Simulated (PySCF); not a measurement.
Members of one series of related molecules.

All values: CAM-B3LYP/def2-SVPD (PySCF) at GFN2-xTB geometries, gas phase, one conformer each. Core orbitals are frozen in the response; Δα² is half the sum of the squared differences of the principal polarisabilities.

(1) Rank by mean static polarisability, highest first.
A. `CC[SiH2]O[SiH2][SiH2]F`
B. `F[SiH2]O[SiH2][SiH2]F`
C. `F[SiH2][SiH2]O[SiH3]`
D. `O=C[SiH2]O[SiH2][SiH2]F`
E. `F[SiH2][SiH2]O[SiH2]C[SiH3]`
F. `[SiH2](F)[SiH2]O[SiH2]C#C`

(2) Rank by HOMO–LUMO gap, lowest first.
A. `F[SiH2][SiH2]O[SiH3]`
B. `C=C[SiH2]O[SiH2][SiH2]F`
C. `F[SiH2]O[SiH2][SiH2]F`
D. `O=C[SiH2]O[SiH2][SiH2]F`

(3) Rank by HOMO energy, lowest first.
A. `F[SiH2]O[SiH2][SiH2]F`
B. `O=C[SiH2]O[SiH2][SiH2]F`
C. `C[SiH2]O[SiH2][SiH2]F`

Results:

(1) E (17.56 Å³), A (15.55 Å³), F (14.69 Å³), D (13.95 Å³), C (12.06 Å³), B (11.60 Å³).

(2) D (7.95 eV), B (9.23 eV), A (9.35 eV), C (9.61 eV).

(3) A (-9.84 eV), C (-9.48 eV), B (-8.95 eV).

All values together:

| SMILES | change | formula | μ (D) | HOMO (eV) | LUMO (eV) | α (Å³) | Δα (Å³) | electrons | α per electron (Å³) |
| --- | --- | --- | --- | --- | --- | --- | --- | --- | --- |
| F[SiH2][SiH2]O[SiH3] | parent | FH7OSi3 | 2.02 | -9.58 | -0.22 | 12.06 | 2.34 | 66 | 0.183 |
| C#C[SiH2]O[SiH2][SiH2]F | H on Si replaced by ethynyl | C2H7FOSi3 | 2.03 | -9.53 | -0.31 | 14.69 | 3.30 | 78 | 0.188 |
| C=C[SiH2]O[SiH2][SiH2]F | H on Si replaced by vinyl | C2H9FOSi3 | 2.20 | -9.43 | -0.20 | 15.24 | 2.69 | 80 | 0.190 |
| O=C[SiH2]O[SiH2][SiH2]F | H on Si replaced by CHO | CH7FO2Si3 | 4.50 | -8.95 | -0.99 | 13.95 | 3.61 | 80 | 0.174 |
| C[SiH2]O[SiH2][SiH2]F | H on Si replaced by CH3 | CH9FOSi3 | 2.23 | -9.48 | -0.14 | 13.75 | 2.20 | 74 | 0.186 |
| F[SiH2]O[SiH2][SiH2]F | H on Si replaced by F | F2H6OSi3 | 2.22 | -9.84 | -0.23 | 11.60 | 1.61 | 74 | 0.157 |
| CC[SiH2]O[SiH2][SiH2]F | H on Si replaced by C2H5 | C2H11FOSi3 | 2.48 | -9.38 | -0.11 | 15.55 | 4.26 | 82 | 0.190 |
| F[SiH2][SiH2]O[SiH2]C[SiH3] | H on Si replaced by CH2SiH3 | CH11FOSi4 | 2.54 | -9.46 | -0.15 | 17.56 | 3.61 | 90 | 0.195 |
| FC[SiH2]O[SiH2][SiH2]F | H on Si replaced by CH2F | CH8F2OSi3 | 3.03 | -9.47 | -0.15 | 13.66 | 2.19 | 82 | 0.167 |

Conformers: `[F:1][SiH2:2][SiH2:3][O:4][SiH3:5]` with F1–Si2–Si3–O4 177°, Si2–Si3–O4–Si5 -177°; `[CH:1]#[C:2][SiH2:3][O:4][SiH2:5][SiH2:6][F:7]` with C2–Si3–O4–Si5 -20°, Si3–O4–Si5–Si6 -32°, O4–Si5–Si6–F7 -168°; `[CH2:1]=[CH:2][SiH2:3][O:4][SiH2:5][SiH2:6][F:7]` with C1–C2–Si3–O4 -4°, C2–Si3–O4–Si5 43°, Si3–O4–Si5–Si6 -106°, O4–Si5–Si6–F7 -171°; `[O:1]=[CH:2][SiH2:3][O:4][SiH2:5][SiH2:6][F:7]` with O1–C2–Si3–O4 0°, C2–Si3–O4–Si5 2°, Si3–O4–Si5–Si6 -3°, O4–Si5–Si6–F7 -179°; `[CH3:1][SiH2:2][O:3][SiH2:4][SiH2:5][F:6]` with C1–Si2–O3–Si4 48°, Si2–O3–Si4–Si5 -141°, O3–Si4–Si5–F6 174°; `[F:1][SiH2:2][O:3][SiH2:4][SiH2:5][F:6]` with F1–Si2–O3–Si4 -6°, Si2–O3–Si4–Si5 -4°, O3–Si4–Si5–F6 -177°; `[CH3:1][CH2:2][SiH2:3][O:4][SiH2:5][SiH2:6][F:7]` with C1–C2–Si3–O4 179°, C2–Si3–O4–Si5 42°, Si3–O4–Si5–Si6 178°, O4–Si5–Si6–F7 -176°; `[F:1][SiH2:2][SiH2:3][O:4][SiH2:5][CH2:6][SiH3:7]` with F1–Si2–Si3–O4 -179°, Si2–Si3–O4–Si5 172°, Si3–O4–Si5–C6 162°, O4–Si5–C6–Si7 55°; `[F:1][CH2:2][SiH2:3][O:4][SiH2:5][SiH2:6][F:7]` with F1–C2–Si3–O4 57°, C2–Si3–O4–Si5 -37°, Si3–O4–Si5–Si6 12°, O4–Si5–Si6–F7 -179°.

Question: Give the shifts from the parent, `F[SiH2][SiH2]O[SiH3]`.

Answer: 
| SMILES | change in μ (D) | change in HOMO (eV) | change in LUMO (eV) | change in mean α (Å³) |
| --- | --- | --- | --- | --- |
| C#C[SiH2]O[SiH2][SiH2]F | +0.01 | +0.05 | -0.09 | +2.63 |
| C=C[SiH2]O[SiH2][SiH2]F | +0.18 | +0.15 | +0.02 | +3.18 |
| O=C[SiH2]O[SiH2][SiH2]F | +2.48 | +0.63 | -0.77 | +1.89 |
| C[SiH2]O[SiH2][SiH2]F | +0.21 | +0.10 | +0.08 | +1.69 |
| F[SiH2]O[SiH2][SiH2]F | +0.20 | -0.26 | -0.01 | -0.46 |
| CC[SiH2]O[SiH2][SiH2]F | +0.46 | +0.20 | +0.11 | +3.49 |
| F[SiH2][SiH2]O[SiH2]C[SiH3] | +0.52 | +0.12 | +0.07 | +5.50 |
| FC[SiH2]O[SiH2][SiH2]F | +1.01 | +0.11 | +0.07 | +1.60 |

Question: How closely does the mean polarisability follow the number of electrons in this set?

Answer: The correlation coefficient is 0.85; α per electron runs from 0.157 to 0.195 Å³.

Run times: 9 timed runs behind this (TDDFT CAM-B3LYP/def2-SVPD; inputs of 12 to 18 atoms) took 40 s to 2.5 min of wall time each (median 60 s), on one thread of Arm Neoverse N1 or Arm Neoverse V1. The hosts were shared with other jobs, which can slow a run.
